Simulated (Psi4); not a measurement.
Cl4Te, singlet, geometry from GFN2-xTB (all electrons, no relativity), with bond 4-1 at 1.5 times its length.

Input for Psi4:
```
memory 2 GB

molecule {
0 1
  Te   -0.00534842    0.01223355    0.48327654
  Cl    1.16596908   -1.49075955   -0.82644836
  Cl    1.90421897    1.50336856    0.12041395
  Cl   -1.71718141    2.16346607   -1.63122555
  Cl   -1.90725777   -1.49641785    0.15416827
}

set basis sto-3g
set scf_type pk
set stability_analysis check

energy('scf')
print_variables()
```

What number of basis functions does HF/STO-3G run with Psi4 1.11 give?

63

What dipole moment does HF/STO-3G give?

2.78 D
